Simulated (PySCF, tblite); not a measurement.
Isomers of C8H13OP, one GFN2-xTB conformer each. Single-point energies are computed at PBE0/pcSseg-1 (PySCF, gas phase, no added dispersion term), electronic only.

Problem. Rank them by PBE0/pcSseg-1 energy, lowest first (kJ/mol).
A. `[CH3:1]/[CH:2]=[CH:3]\[P:4]1[CH2:5][CH2:6][C:7](=[O:8])[CH2:9][CH2:10]1` with C2–C3–P4–C5 -85°, C3–P4–C5–C6 -160°, P4–C5–C6–C7 65°, C5–C6–C7–O8 117°, C6–C7–C9–C10 62°
B. `[CH2:1]=[CH:2][P@:3]1(=[O:4])[CH2:5][CH:6]=[C:7]([CH2:8][CH3:9])[CH2:10]1` with C1–C2–P3–O4 -1°, C6–C7–C8–C9 115°, C2–P3–C5–C6 -83°, P3–C5–C6–C7 -17°, C6–C7–C10–P3 18°, C2–P3–C10–C7 83°
C. `[CH2:1]=[CH:2][P:3]1[CH2:4][CH2:5][C:6]([O:7][CH3:8])=[C:9]1[CH3:10]` with C1–C2–P3–C4 159°, C5–C6–O7–C8 -8°, C2–P3–C4–C5 79°, P3–C4–C5–C6 19°, C4–C5–C6–O7 169°, C2–P3–C9–C6 -88°
D. `[CH:1]#[C:2][CH2:3][P@:4]([CH3:5])(=[O:6])[CH:7]1[CH2:8][CH2:9][CH2:10]1` with C2–C3–P4–C5 -57°, C3–P4–C7–C8 173°, P4–C7–C8–C9 -126°, C7–C8–C9–C10 11°, C8–C9–C10–C7 -11°, P4–C7–C10–C9 127°
E. `[CH:1]#[C:2][P@:3]1(=[O:4])[CH2:5][CH2:6][C@@H:7]([CH3:8])[CH2:9][CH2:10]1` with C2–P3–C5–C6 -166°, P3–C5–C6–C7 63°, C5–C6–C7–C8 172°, C6–C7–C9–C10 66°
F. `[CH3:1][CH:2]([CH3:3])[P:4]([CH3:5])[c:6]1[cH:7][cH:8][o:9][cH:10]1` with C1–C2–P4–C5 -167°, C2–P4–C6–C7 127°
G. `[CH3:1][C:2]1=[C:3]([CH3:4])[P:5]1(=[O:6])[CH:7]1[CH2:8][CH2:9][CH2:10]1` with C3–P5–C7–C8 84°, C2–C3–P5–O6 -107°, P5–C7–C8–C9 -106°, C7–C8–C9–C10 -11°, C8–C9–C10–C7 11°
H. `[CH2:1]=[CH:2][P:3](=[O:4])([CH:5]=[CH2:6])[CH:7]1[CH2:8][CH2:9][CH2:10]1` with C1–C2–P3–O4 -1°, C2–P3–C5–C6 -125°, C2–P3–C7–C8 76°, P3–C7–C8–C9 124°, C7–C8–C9–C10 -9°, C8–C9–C10–C7 9°, P3–C7–C10–C9 -124°
I. `[CH3:1][C:2](=[O:3])[P:4]([CH3:5])[C:6]1=[CH:7][CH2:8][CH2:9][CH2:10]1` with C1–C2–P4–C5 -173°, C2–P4–C6–C7 125°, C6–C7–C8–C9 -11°, C7–C8–C9–C10 17°, C8–C9–C10–C6 -17°, P4–C6–C10–C9 -171°

Solution. B (0.0), I (20.7), A (24.9), F (34.0), E (67.7), C (118.1), H (120.5), D (148.1), G (151.1).

As drawn, the highest has a three-membered ring and a four-membered ring, which the lowest lacks. Neighbours about 10 kJ/mol apart or less (CC(=O)P(C)C1=CCCC1 and C/C=C\P1CCC(=O)CC1; C/C=C\P1CCC(=O)CC1 and CC(C)P(C)c1ccoc1; C=CP1CCC(OC)=C1C and C=CP(=O)(C=C)C1CCC1; C#CC[P@](C)(=O)C1CCC1 and CC1=C(C)P1(=O)C1CCC1) can change places with a better method, another conformer or zero-point energy. GFN2-xTB itself gives, in the same order: 0.0, 101.5, 109.7, 66.3, 28.4, 165.3, 101.2, 88.5, 146.4. Both levels put the same isomer lowest; measured from each level's own lowest isomer, the values differ by up to 84.8 kJ/mol (C/C=C\P1CCC(=O)CC1: 109.7 against 24.9).

Problem. Which frontier levels, dipoles and rotational constants go with these structures?

Solution. 
```json
{"SMILES": "C=C[P@]1(=O)CC=C(CC)C1", "HOMO (eV, PBE0/pcSseg-1)": "-7.22", "LUMO (eV)": "-0.57", "dipole (D)": "4.01", "A, B, C (MHz)": "2218, 675.6, 659.5"}
{"SMILES": "CC(=O)P(C)C1=CCCC1", "HOMO (eV, PBE0/pcSseg-1)": "-6.47", "LUMO (eV)": "-0.81", "dipole (D)": "2.66", "A, B, C (MHz)": "1803, 786.0, 722.5"}
{"SMILES": "C/C=C\\P1CCC(=O)CC1", "HOMO (eV, PBE0/pcSseg-1)": "-6.68", "LUMO (eV)": "-0.45", "dipole (D)": "2.87", "A, B, C (MHz)": "2707, 635.1, 571.8"}
{"SMILES": "CC(C)P(C)c1ccoc1", "HOMO (eV, PBE0/pcSseg-1)": "-6.66", "LUMO (eV)": "-0.10", "dipole (D)": "0.82", "A, B, C (MHz)": "2055, 742.4, 661.5"}
{"SMILES": "C#C[P@]1(=O)CC[C@@H](C)CC1", "HOMO (eV, PBE0/pcSseg-1)": "-7.53", "LUMO (eV)": "-0.10", "dipole (D)": "4.08", "A, B, C (MHz)": "2435, 717.6, 693.2"}
{"SMILES": "C=CP1CCC(OC)=C1C", "HOMO (eV, PBE0/pcSseg-1)": "-5.82", "LUMO (eV)": "-0.10", "dipole (D)": "2.93", "A, B, C (MHz)": "1878, 780.3, 673.0"}
{"SMILES": "C=CP(=O)(C=C)C1CCC1", "HOMO (eV, PBE0/pcSseg-1)": "-7.51", "LUMO (eV)": "-0.81", "dipole (D)": "3.31", "A, B, C (MHz)": "1537, 974.8, 720.3"}
{"SMILES": "C#CC[P@](C)(=O)C1CCC1", "HOMO (eV, PBE0/pcSseg-1)": "-7.38", "LUMO (eV)": "0.69", "dipole (D)": "3.39", "A, B, C (MHz)": "1576, 889.6, 738.4"}
{"SMILES": "CC1=C(C)P1(=O)C1CCC1", "HOMO (eV, PBE0/pcSseg-1)": "-6.83", "LUMO (eV)": "-0.05", "dipole (D)": "4.52", "A, B, C (MHz)": "1550, 892.1, 798.9"}
```

Problem. What happens when harmonic zero-point energies from GFN2-xTB frequencies are added?

Solution. 
```tsv
SMILES	ZPE (kJ/mol)	electronic (kJ/mol)	with ZPE (kJ/mol)
C=C[P@]1(=O)CC=C(CC)C1	494.5	0.0	0.0
CC(=O)P(C)C1=CCCC1	494.8	20.7	21.0
C/C=C\P1CCC(=O)CC1	497.4	24.9	27.7
CC(C)P(C)c1ccoc1	496.3	34.0	35.8
C#C[P@]1(=O)CC[C@@H](C)CC1	499.9	67.7	73.1
C=CP1CCC(OC)=C1C	492.3	118.1	115.9
C=CP(=O)(C=C)C1CCC1	493.1	120.5	119.1
C#CC[P@](C)(=O)C1CCC1	490.3	148.1	143.9
CC1=C(C)P1(=O)C1CCC1	497.4	151.1	153.9
```

The zero-point energies span 9.6 kJ/mol. The order is unchanged.

Wall times with 23 atoms in the input, where recorded: PBE0/pcSseg-1 NMR shielding in PySCF (9 runs), 47 s to 3.4 min each. They ran on one thread of various Arm Neoverse and Intel Xeon processors (where recorded). Each time covers all that its run computed. Some hosts were shared, so the times are rough.
